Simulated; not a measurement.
`CB1B[SiH2]1` and `NB1B[SiH2]1` differ in one atom or group.

PBE0-D4/def2-TZVP geometries, multiplicity 1. Each molecule was computed in one conformer, which needn't be the lowest.

```json
{"property": "size of the dipole moment (PBE/def2-TZVPP) / D", "`CB1B[SiH2]1`": "2.00"}
{"property": "HOMO energy (PBE0/def2-TZVPP) / eV", "`CB1B[SiH2]1`": "-6.31"}
{"property": "LUMO energy (B3LYP/def2-TZVPP) / eV", "`CB1B[SiH2]1`": "-1.91"}
{"property": "HOMO–LUMO gap (PBE/def2-TZVPP) / eV", "`CB1B[SiH2]1`": "2.95"}
{"property": "LUMO energy (PBE/def2-TZVPP) / eV", "`CB1B[SiH2]1`": "-2.55"}
{"property": "HOMO energy (PBE/def2-TZVPP) / eV", "`CB1B[SiH2]1`": "-5.50"}
```

Give the same properties after the change, and the shifts. (An estimate is asked.)

The program gave:
| property | `NB1B[SiH2]1` | shift |
| --- | --- | --- |
| size of the dipole moment (PBE/def2-TZVPP) / D | 3.71 | 1.71 |
| HOMO energy (PBE0/def2-TZVPP) / eV | -5.97 | 0.34 |
| LUMO energy (B3LYP/def2-TZVPP) / eV | -1.76 | 0.15 |
| HOMO–LUMO gap (PBE/def2-TZVPP) / eV | 2.79 | -0.16 |
| LUMO energy (PBE/def2-TZVPP) / eV | -2.38 | 0.17 |
| HOMO energy (PBE/def2-TZVPP) / eV | -5.17 | 0.33 |

With PBE0 the HOMO rises by 0.34 eV and the LUMO rises by 0.16 eV, so the gap narrows by about 0.18 eV. PBE moves the HOMO by 0.33 eV and ωB97M-V by 0.36 eV. The zero-point energy changes by -23.8 kJ/mol with -3 modes. Dipoles are sizes alone; their direction can turn.

B3LYP here is the variant with VWN-RPA as its local correlation; programs differ in this.

Positive LUMOs are unbound, so they and the gaps depend on the basis.

Wall times of runs on species here (9 to 10 atoms): PBE0-D4/def2-TZVPP single point (2 runs), 2.4 to 2.8 s each; B97M-V/def2-TZVPP single point (2 runs), 8 to 9 s each; wB97M-V/def2-TZVPP single point (2 runs), 10 to 13 s each; PBE0-D4/def2-TZVP relaxation (2 runs), 24 to 30 s each; PBE0-D4/def2-TZVP vibrational analysis (2 runs), 89 s to 2 min each. They ran on 2 threads of Arm Neoverse V2. The hosts were shared, so the times are rough. The program was a development build.
